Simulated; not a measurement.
Nudged elastic band run: F₄H₅NPTa

The input (input.yaml):

```yaml
crystal:
  periodic: [false, false, false]
  atoms:
    - { symbol: Ta, position_ang: [0.03663, 0.637139, -0.097632] }
    - { symbol: "N", position_ang: [1.966662, 0.870888, -0.061657] }
    - { symbol: H, position_ang: [2.471034, 1.229434, 0.730286] }
    - { symbol: H, position_ang: [2.570308, 0.651101, -0.834514] }
    - { symbol: F, position_ang: [-0.01855, 1.296938, 1.665291] }
    - { symbol: F, position_ang: [0.207091, -0.014628, -1.857558] }
    - { symbol: F, position_ang: [-1.010006, 2.063629, -0.696882] }
    - { symbol: F, position_ang: [-0.651229, -1.006927, 0.467682] }
    - { symbol: P, position_ang: [1.462946, -3.73665, 1.781377] }
    - { symbol: H, position_ang: [0.542725, -3.975423, 0.739158] }
    - { symbol: H, position_ang: [2.397702, -4.709972, 1.361686] }
    - { symbol: H, position_ang: [2.111388, -2.657029, 1.139363] }
basis:
  gaussian: { orbitals: def2-SVP }
hamiltonian:
  xc: hf
neb:
  order_check: false
  images: 9
  f_tol: 0.03
  max_iterations: 60
  final_atoms:
    - { symbol: Ta, position_ang: [0.09981076, -0.56906004, 0.16717812] }
    - { symbol: "N", position_ang: [2.28499142, 0.29914159, 0.32244538] }
    - { symbol: H, position_ang: [2.2382679, 1.30229076, 0.42088778] }
    - { symbol: H, position_ang: [2.79817551, 0.10299594, -0.52454034] }
    - { symbol: F, position_ang: [0.03594344, -0.12980488, 1.99805603] }
    - { symbol: F, position_ang: [0.63043936, -0.99082885, -1.59265337] }
    - { symbol: F, position_ang: [-0.04902638, 1.27000243, -0.30901476] }
    - { symbol: F, position_ang: [-1.63408928, -1.218495, 0.03672507] }
    - { symbol: P, position_ang: [1.42646029, -2.70881139, 0.89135754] }
    - { symbol: H, position_ang: [0.54941197, -3.07808358, 1.93479289] }
    - { symbol: H, position_ang: [0.88009818, -3.55804424, -0.09563229] }
    - { symbol: H, position_ang: [2.82621785, -0.07280275, 1.08699795] }
  initial_path:
    images:
      - { positions_ang: [[0.03663, 0.637139, -0.097632], [1.966662, 0.870888, -0.061657], [2.471034, 1.229434, 0.730286], [2.570308, 0.651101, -0.834514], [-0.01855, 1.296938, 1.665291], [0.207091, -0.014628, -1.857558], [-1.010006, 2.063629, -0.696882], [-0.651229, -1.006927, 0.467682], [1.462946, -3.73665, 1.781377], [0.542725, -3.975423, 0.739158], [2.397702, -4.709972, 1.361686], [2.111388, -2.657029, 1.139363]] }
      - { positions_ang: [[0.02772019, 0.50488597, -0.08370139], [2.07345335, 0.70332985, -0.04217214], [2.58133447, 0.89065421, 0.74675499], [2.66386312, 0.6318459, -0.81044632], [-0.02625286, 1.0337484, 1.71251049], [0.17391803, -0.01755086, -1.87751567], [-1.01007215, 1.97586987, -0.56908266], [-0.70785862, -1.14895881, 0.36472788], [1.34954531, -3.44223587, 1.71043215], [0.46116499, -3.86154958, 0.80340243], [2.37142523, -4.26736551, 1.3165625], [2.12845994, -2.35417358, 1.06512773]] }
      - { positions_ang: [[0.01881037, 0.37263295, -0.06977077], [2.18024469, 0.53577169, -0.02268728], [2.69163494, 0.55187441, 0.76322397], [2.75741825, 0.6125908, -0.78637864], [-0.03395572, 0.77055881, 1.75972999], [0.14074506, -0.02047371, -1.89747333], [-1.01013829, 1.88811074, -0.44128332], [-0.76448824, -1.29099062, 0.26177376], [1.23614461, -3.14782173, 1.6394873], [0.37960498, -3.74767616, 0.86764686], [2.34514846, -3.82475902, 1.271439], [2.14553189, -2.05131815, 0.99089246]] }
      - { positions_ang: [[0.00990056, 0.24037992, -0.05584016], [2.28703604, 0.36821354, -0.00320242], [2.8019354, 0.21309462, 0.77969296], [2.85097337, 0.59333569, -0.76231096], [-0.04165858, 0.50736921, 1.80694948], [0.1075721, -0.02339657, -1.917431], [-1.01020444, 1.80035162, -0.31348398], [-0.82111785, -1.43302244, 0.15881964], [1.12274392, -2.8534076, 1.56854246], [0.29804497, -3.63380274, 0.93189129], [2.3188717, -3.38215253, 1.22631551], [2.16260383, -1.74846273, 0.91665719]] }
      - { positions_ang: [[0.00099074, 0.1081269, -0.04190955], [2.39382738, 0.20065539, 0.01628244], [2.91223587, -0.12568518, 0.79616195], [2.9445285, 0.57408059, -0.73824328], [-0.04936144, 0.24417961, 1.85416897], [0.07439913, -0.02631942, -1.93738867], [-1.01027059, 1.71259249, -0.18568464], [-0.87774747, -1.57505425, 0.05586552], [1.00934322, -2.55899346, 1.49759761], [0.21648496, -3.51992932, 0.99613572], [2.29259493, -2.93954603, 1.18119201], [2.17967577, -1.44560731, 0.84242192]] }
      - { positions_ang: [[-0.00791907, -0.02412613, -0.02797893], [2.50061873, 0.03309724, 0.0357673], [3.02253634, -0.46446497, 0.81263093], [3.03808362, 0.55482549, -0.7141756], [-0.0570643, -0.01900999, 1.90138847], [0.04122616, -0.02924228, -1.95734634], [-1.01033673, 1.62483336, -0.0578853], [-0.93437709, -1.71708606, -0.0470886], [0.89594253, -2.26457933, 1.42665276], [0.13492495, -3.4060559, 1.06038015], [2.26631816, -2.49693954, 1.13606851], [2.19674772, -1.14275189, 0.76818665]] }
      - { positions_ang: [[0.01362689, -0.13311291, 0.01105248], [2.45749327, 0.08630611, 0.09310292], [2.86568265, -0.11111382, 0.7342823], [2.990102, 0.46445958, -0.67624855], [-0.03846276, -0.04116896, 1.92072198], [0.1590688, -0.22155959, -1.88440774], [-0.81807466, 1.55386717, -0.10811119], [-1.07431953, -1.61736785, -0.03032587], [1.00204608, -2.35342574, 1.31959372], [0.21782235, -3.34046144, 1.2352627], [1.98907417, -2.70916048, 0.88972835], [2.32264174, -0.92876206, 0.83194891]] }
      - { positions_ang: [[0.03517286, -0.24209969, 0.05008389], [2.41436781, 0.13951498, 0.15043853], [2.70882896, 0.24223732, 0.65593367], [2.94212037, 0.37409367, -0.6383215], [-0.01986121, -0.06332794, 1.94005549], [0.27691144, -0.41387691, -1.81146915], [-0.62581259, 1.48290099, -0.15833708], [-1.21426197, -1.51764964, -0.01356313], [1.10814963, -2.44227216, 1.21253467], [0.30071975, -3.27486697, 1.41014525], [1.71183017, -2.92138142, 0.64338819], [2.44853577, -0.71477223, 0.89571117]] }
      - { positions_ang: [[0.05671882, -0.35108648, 0.0891153], [2.37124235, 0.19272385, 0.20777415], [2.55197527, 0.59558847, 0.57758504], [2.89413875, 0.28372776, -0.60039444], [-0.00125966, -0.08548692, 1.95938901], [0.39475408, -0.60619422, -1.73853056], [-0.43355052, 1.4119348, -0.20856298], [-1.35420441, -1.41793142, 0.0031996], [1.21425318, -2.53111857, 1.10547563], [0.38361716, -3.20927251, 1.5850278], [1.43458617, -3.13360236, 0.39704803], [2.5744298, -0.5007824, 0.95947343]] }
      - { positions_ang: [[0.07826479, -0.46007326, 0.12814671], [2.32811689, 0.24593272, 0.26510976], [2.39512159, 0.94893961, 0.49923641], [2.84615713, 0.19336185, -0.56246739], [0.01734189, -0.1076459, 1.97872252], [0.51259672, -0.79851153, -1.66559196], [-0.24128845, 1.34096862, -0.25878887], [-1.49414685, -1.31821321, 0.01996233], [1.32035673, -2.61996498, 0.99841658], [0.46651456, -3.14367804, 1.75991034], [1.15734218, -3.3458233, 0.15070787], [2.70032382, -0.28679257, 1.02323569]] }
      - { positions_ang: [[0.09981076, -0.56906004, 0.16717812], [2.28499142, 0.29914159, 0.32244538], [2.2382679, 1.30229076, 0.42088778], [2.79817551, 0.10299594, -0.52454034], [0.03594344, -0.12980488, 1.99805603], [0.63043936, -0.99082885, -1.59265337], [-0.04902638, 1.27000243, -0.30901476], [-1.63408928, -1.218495, 0.03672507], [1.42646029, -2.70881139, 0.89135754], [0.54941197, -3.07808358, 1.93479289], [0.88009818, -3.55804424, -0.09563229], [2.82621785, -0.07280275, 1.08699795]] }
```

Command:

```bash
$ dft run input.yaml --threads 4 --pin off --max-ram 5120MiB --backend cpu --events-out ev --progress --plain --runs-dir out
```

Output, in part (warnings, iteration lines, the closing report on the highest movable image, with atoms numbered from 0):

```
NEB end point (image 0): max|allowed force component| = 5.322e-3 eV/Å (the criterion of neb.relax_end_points is 1.000e-2)
NEB end point (image 10): max|allowed force component| = 1.762e-2 eV/Å (the criterion of neb.relax_end_points is 1.000e-2)
NEB iter   1: max|band force component| = 7.648e1 eV/Å  barrier→ = 22.2357 eV  barrier← = 22.2929 eV  Δτ_max = 0.2000 Å  (506 SCF iters)
NEB iter   2: max|band force component| = 2.685e1 eV/Å  barrier→ = 9.1660 eV  barrier← = 9.2232 eV  Δτ_max = 0.2000 Å  (398 SCF iters)
NEB iter   3: max|band force component| = 1.413e1 eV/Å  barrier→ = 4.5180 eV  barrier← = 4.5752 eV  Δτ_max = 0.2000 Å  (390 SCF iters)
NEB iter   4: max|band force component| = 4.629e0 eV/Å  barrier→ = 2.6436 eV  barrier← = 2.7009 eV  Δτ_max = 0.2000 Å  (377 SCF iters)
NEB iter   5: max|band force component| = 2.583e0 eV/Å  barrier→ = 2.5567 eV  barrier← = 2.6140 eV  Δτ_max = 0.2000 Å  (375 SCF iters)
NEB iter   6: max|band force component| = 3.260e0 eV/Å  barrier→ = 1.9676 eV  barrier← = 2.0248 eV  Δτ_max = 0.1050 Å  (379 SCF iters)
NEB iter   7: max|band force component| = 1.560e0 eV/Å  barrier→ = 1.6310 eV  barrier← = 1.6882 eV  Δτ_max = 0.1004 Å  (357 SCF iters)
NEB iter   8: max|band force component| = 9.225e-1 eV/Å  barrier→ = 1.3296 eV  barrier← = 1.3868 eV  Δτ_max = 0.1007 Å  (362 SCF iters)
NEB iter   9: max|band force component| = 1.235e0 eV/Å  barrier→ = 1.2910 eV  barrier← = 1.3482 eV  CI = image 4  Δτ_max = 0.2000 Å  (366 SCF iters)
NEB iter  10: max|band force component| = 1.551e0 eV/Å  barrier→ = 1.8131 eV  barrier← = 1.8703 eV  CI = image 4  Δτ_max = 0.2000 Å  (374 SCF iters)
NEB iter  11: max|band force component| = 1.300e0 eV/Å  barrier→ = 2.0406 eV  barrier← = 2.0978 eV  CI = image 4  Δτ_max = 0.2000 Å  (363 SCF iters)
NEB iter  12: max|band force component| = 1.016e0 eV/Å  barrier→ = 2.1742 eV  barrier← = 2.2314 eV  CI = image 4  Δτ_max = 0.2000 Å  (370 SCF iters)
NEB iter  13: max|band force component| = 6.057e-1 eV/Å  barrier→ = 2.1764 eV  barrier← = 2.2337 eV  CI = image 4  Δτ_max = 0.1966 Å  (373 SCF iters)
NEB iter  14: max|band force component| = 5.595e-1 eV/Å  barrier→ = 2.1233 eV  barrier← = 2.1805 eV  CI = image 4  Δτ_max = 0.2000 Å  (368 SCF iters)
NEB iter  15: max|band force component| = 5.147e-1 eV/Å  barrier→ = 2.0994 eV  barrier← = 2.1567 eV  CI = image 4  Δτ_max = 0.1996 Å  (366 SCF iters)
NEB iter  16: max|band force component| = 1.604e0 eV/Å  barrier→ = 2.0551 eV  barrier← = 2.1123 eV  CI = image 4  Δτ_max = 0.1001 Å  (371 SCF iters)
NEB iter  17: max|band force component| = 2.920e-1 eV/Å  barrier→ = 2.0406 eV  barrier← = 2.0978 eV  CI = image 4  Δτ_max = 0.2000 Å  (370 SCF iters)
NEB iter  18: max|band force component| = 5.554e-1 eV/Å  barrier→ = 2.0260 eV  barrier← = 2.0832 eV  CI = image 4  Δτ_max = 0.1000 Å  (366 SCF iters)
NEB iter  19: max|band force component| = 2.429e-1 eV/Å  barrier→ = 2.0165 eV  barrier← = 2.0738 eV  CI = image 4  Δτ_max = 0.1991 Å  (376 SCF iters)
NEB iter  20: max|band force component| = 1.887e-1 eV/Å  barrier→ = 2.0138 eV  barrier← = 2.0710 eV  CI = image 4  Δτ_max = 0.1491 Å  (373 SCF iters)
NEB iter  21: max|band force component| = 2.213e-1 eV/Å  barrier→ = 2.0120 eV  barrier← = 2.0693 eV  CI = image 4  Δτ_max = 0.0748 Å  (371 SCF iters)
NEB iter  22: max|band force component| = 2.428e-1 eV/Å  barrier→ = 2.0113 eV  barrier← = 2.0685 eV  CI = image 4  Δτ_max = 0.0374 Å  (376 SCF iters)
NEB iter  23: max|band force component| = 1.967e-1 eV/Å  barrier→ = 2.0108 eV  barrier← = 2.0680 eV  CI = image 4  Δτ_max = 0.0374 Å  (376 SCF iters)
NEB iter  24: max|band force component| = 1.055e-1 eV/Å  barrier→ = 2.0105 eV  barrier← = 2.0677 eV  CI = image 4  Δτ_max = 0.0374 Å  (378 SCF iters)
NEB iter  25: max|band force component| = 6.614e-2 eV/Å  barrier→ = 2.0104 eV  barrier← = 2.0676 eV  CI = image 4  Δτ_max = 0.0374 Å  (376 SCF iters)
NEB iter  26: max|band force component| = 4.670e-2 eV/Å  barrier→ = 2.0103 eV  barrier← = 2.0675 eV  CI = image 4  Δτ_max = 0.0374 Å  (381 SCF iters)
NEB iter  27: max|band force component| = 4.081e-2 eV/Å  barrier→ = 2.0103 eV  barrier← = 2.0675 eV  CI = image 4  Δτ_max = 0.0374 Å  (379 SCF iters)
NEB iter  28: max|band force component| = 3.004e-2 eV/Å  barrier→ = 2.0103 eV  barrier← = 2.0675 eV  CI = image 4  Δτ_max = 0.0374 Å  (379 SCF iters)
NEB iter  29: max|band force component| = 3.970e-2 eV/Å  barrier→ = 2.0103 eV  barrier← = 2.0675 eV  CI = image 4  Δτ_max = 0.0187 Å  (379 SCF iters)
NEB iter  30: max|band force component| = 4.357e-2 eV/Å  barrier→ = 2.0103 eV  barrier← = 2.0675 eV  CI = image 4  Δτ_max = 0.0094 Å  (380 SCF iters)
NEB iter  31: max|band force component| = 4.161e-2 eV/Å  barrier→ = 2.0103 eV  barrier← = 2.0675 eV  CI = image 4  Δτ_max = 0.0093 Å  (382 SCF iters)
NEB iter  32: max|band force component| = 3.250e-2 eV/Å  barrier→ = 2.0103 eV  barrier← = 2.0675 eV  CI = image 4  Δτ_max = 0.0094 Å  (381 SCF iters)
NEB iter  33: max|band force component| = 1.591e-2 eV/Å  barrier→ = 2.0103 eV  barrier← = 2.0675 eV  CI = image 4  Δτ_max = 0.0000 Å  (1000 SCF iters)
Total energy: -23183.63654267 eV, -851.9829285098 hartree
Atom 0 at     0.019538    -0.110235     0.230089 Å, force    -0.000789     0.000129     0.000270 eV/Å
Atom 1 at     2.117116     0.066503     0.051623 Å, force     0.000134    -0.000918     0.000412 eV/Å
Atom 2 at     2.688572     0.502562     0.756132 Å, force     0.000376     0.000477    -0.000513 eV/Å
Atom 3 at     2.591548     0.046876    -0.835829 Å, force     0.000377     0.000662     0.000096 eV/Å
Atom 4 at     0.384342     0.202151     2.043275 Å, force    -0.000160    -0.000070    -0.000134 eV/Å
Atom 5 at     0.168191    -0.812699    -1.502749 Å, force    -0.000099     0.000004    -0.000096 eV/Å
Atom 6 at    -0.490119     1.612655    -0.231834 Å, force     0.000266    -0.000326    -0.000038 eV/Å
Atom 7 at    -1.718083    -0.738988     0.515883 Å, force    -0.000047     0.000030     0.000067 eV/Å
Atom 8 at     0.957861    -2.686570     0.910272 Å, force     0.000647     0.000231    -0.000113 eV/Å
Atom 9 at     1.688106    -3.389221    -0.061435 Å, force    -0.000281    -0.000017     0.000080 eV/Å
Atom 10 at     1.814680    -2.794290     2.017270 Å, force    -0.000251    -0.000012    -0.000049 eV/Å
Atom 11 at     1.864950    -1.250243     0.443903 Å, force    -0.000175    -0.000190     0.000019 eV/Å
Dipole moment:     0.968186     0.113792    -0.091593 e Å
```

It converged. The profile has 2 maxima (images 4, 7) with wells between them (image 5): this band takes more than one step, which may be the mechanism or a detour left from its start path. Neighbouring images differ by up to 2.0 eV, so the band resolves the path poorly. A vibrational analysis at the climbing image gives one clearly imaginary mode, 1751i cm⁻¹: a first-order saddle point. The orbitals stay closed-shell, which can raise the energy where a bond breaks towards radicals; this wasn't checked here.

Final band (atoms are numbered from 1 in the order of the input):

```json
{"image": "0", "path coordinate (Å)": "0.00", "energy (eV)": "0.00", "P9–H12 (Å)": "1.41", "Ta1–P9 (Å)": "4.97", "N2–H12 (Å)": "3.73"}
{"image": "1", "path coordinate (Å)": "1.54", "energy (eV)": "0.01", "P9–H12 (Å)": "1.41", "Ta1–P9 (Å)": "5.10", "N2–H12 (Å)": "3.61"}
{"image": "2", "path coordinate (Å)": "3.09", "energy (eV)": "0.04", "P9–H12 (Å)": "1.41", "Ta1–P9 (Å)": "4.74", "N2–H12 (Å)": "3.01"}
{"image": "3", "path coordinate (Å)": "4.63", "energy (eV)": "0.36", "P9–H12 (Å)": "1.41", "Ta1–P9 (Å)": "3.80", "N2–H12 (Å)": "2.45"}
{"image": "4", "path coordinate (Å)": "6.17", "energy (eV)": "2.01", "P9–H12 (Å)": "1.76", "Ta1–P9 (Å)": "2.82", "N2–H12 (Å)": "1.40"}
{"image": "5", "path coordinate (Å)": "7.81", "energy (eV)": "0.00", "P9–H12 (Å)": "3.16", "Ta1–P9 (Å)": "2.60", "N2–H12 (Å)": "1.01"}
{"image": "6", "path coordinate (Å)": "9.46", "energy (eV)": "0.00", "P9–H12 (Å)": "3.32", "Ta1–P9 (Å)": "2.61", "N2–H12 (Å)": "1.01"}
{"image": "7", "path coordinate (Å)": "11.10", "energy (eV)": "0.08", "P9–H12 (Å)": "3.39", "Ta1–P9 (Å)": "2.63", "N2–H12 (Å)": "1.01"}
{"image": "8", "path coordinate (Å)": "12.74", "energy (eV)": "0.01", "P9–H12 (Å)": "3.15", "Ta1–P9 (Å)": "2.63", "N2–H12 (Å)": "1.01"}
{"image": "9", "path coordinate (Å)": "14.38", "energy (eV)": "-0.05", "P9–H12 (Å)": "2.92", "Ta1–P9 (Å)": "2.62", "N2–H12 (Å)": "1.01"}
{"image": "10", "path coordinate (Å)": "16.02", "energy (eV)": "-0.06", "P9–H12 (Å)": "2.99", "Ta1–P9 (Å)": "2.62", "N2–H12 (Å)": "1.01"}
```

Run time: 7.5 min on 4 threads of Arm Neoverse V2, on a shared host, peak memory 0.44 GiB.
